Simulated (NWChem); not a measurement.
```tsv
	SMILES	formula	geometry optimised at
A	[Br][Pb][F]	PbBrF, singlet	PBE0/def2-SVP
B	[Be]([OH])[Br]	BeHOBr	PBE0/def2-SVP
C	[OH][Be][Cl]	BeHOCl	PBE0/def2-SVP
D	[Br][PbH]	PbHBr, singlet	PBE0/def2-SVP
```

Task: Rank by vertical ionisation energy (ΔSCF), lowest first, as NWChem gives it at PBE/def2-SVP; def2 core potentials past Kr. Flexible species stand in one conformer each, which need not be the lowest.

Result: D (8.81 eV), A (9.90 eV), B (10.62 eV), C (11.14 eV)
